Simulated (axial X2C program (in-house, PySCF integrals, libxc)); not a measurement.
# Low determinants of LrB at the PBE0 level, scalar-relativistic

Computed with an in-house all-electron X2C program for linear molecules (integrals from PySCF). Spin-free means the one-electron spin-free X2C Hamiltonian. Basis: Lr dyall-cv3z [15s16p12d8f4g], B dyall-v3z [7s6p2d1f] (cores contracted in-house); Gaussian nuclei, density fitting, unrestricted open shells. Masses: Lr 262.110 u, B 11.009 u.

Search at 2.346 Å (vertical energies from the lowest determinant):

```json
{"ΔE (eV)": "0.00", "state": "M_S = 1, Λ = 0", "electrons beyond evenly filled partner blocks": "π+α, π-α", "electrons in σ, π, δ, φ": "38 42 20 8"}
{"ΔE (eV)": "0.45", "state": "M_S = 1, Λ = 1", "electrons beyond evenly filled partner blocks": "σα, π+α", "electrons in σ, π, δ, φ": "39 41 20 8"}
{"ΔE (eV)": "0.64", "state": "M_S = 0, Λ = 1", "electrons beyond evenly filled partner blocks": "σα, π+β", "electrons in σ, π, δ, φ": "39 41 20 8"}
{"ΔE (eV)": "0.75", "state": "M_S = 0, Λ = 2", "electrons beyond evenly filled partner blocks": "π+α, π+β", "electrons in σ, π, δ, φ": "38 42 20 8"}
{"ΔE (eV)": "0.75", "state": "M_S = 0, Λ = 0", "electrons beyond evenly filled partner blocks": "π+β, π-α", "electrons in σ, π, δ, φ": "38 42 20 8"}
{"ΔE (eV)": "0.99", "state": "M_S = 2, Λ = 0", "electrons beyond evenly filled partner blocks": "2 × σα, π+α, π-α", "electrons in σ, π, δ, φ": "38 42 20 8"}
{"ΔE (eV)": "1.65", "state": "M_S = 0, Λ = 0", "electrons beyond evenly filled partner blocks": "2 × σβ, π+α, π-α", "electrons in σ, π, δ, φ": "38 42 20 8"}
```

Lowest determinant, M_S = 1, Λ = 0 (beyond evenly filled blocks: π+α, π-α): Re = 2.355 Å, ωe = 465.3 cm⁻¹.

The determinant in row 2 of the search, M_S = 1, Λ = 1 (beyond evenly filled blocks: σα, π+α), was followed along the bond at PBE0; measured from the minimum of the lowest determinant it gives:

Te = 0.305 eV (2460 cm⁻¹), Re = 2.547 Å, ωe = 384.8 cm⁻¹.

The determinant in row 3 of the search, M_S = 0, Λ = 1 (beyond evenly filled blocks: σα, π+β), was followed along the bond at PBE0; measured from the minimum of the lowest determinant it gives:

Te = 0.495 eV (3994 cm⁻¹), Re = 2.546 Å, ωe = 384.5 cm⁻¹.

**Question.** Compare the bond of the determinant in row 2 with that of the lowest one.

**Answer.** At PBE0 its Re is 0.192 Å longer and its force constant, which goes as ωe², is 0.68 times that of the lowest determinant. T0 ≈ Te + Δωe/2 = 2460 + (-40) = 2420 cm⁻¹.

The search compares states at one distance, so a state with another bond length can lie lower; it is not exhaustive and yields mostly the lowest determinant of each block pattern, so other components and higher states of one pattern are missing. These are energies of single determinants, not of spin-adapted states; PBE0 term energies can be off by some tenths of an eV, and the functional has no current term. The lowest determinant need not be the ground state where others lie within half an eV. Spin–orbit coupling is large for these atoms, so the spin-free order is a model. Row 1 is spin-contaminated (⟨S²⟩ = 2.09 against 2.00), so its values are not those of a pure state. Row 3 is spin-contaminated (⟨S²⟩ = 1.02 against 0.00), so its values are not those of a pure state.

Timing: 4 timed runs behind this (inputs of 2 atoms) took 7.2 to 81 s of wall time each, on 2 threads of Intel Xeon Platinum 8375C (Ice Lake). The hosts were shared with other jobs.
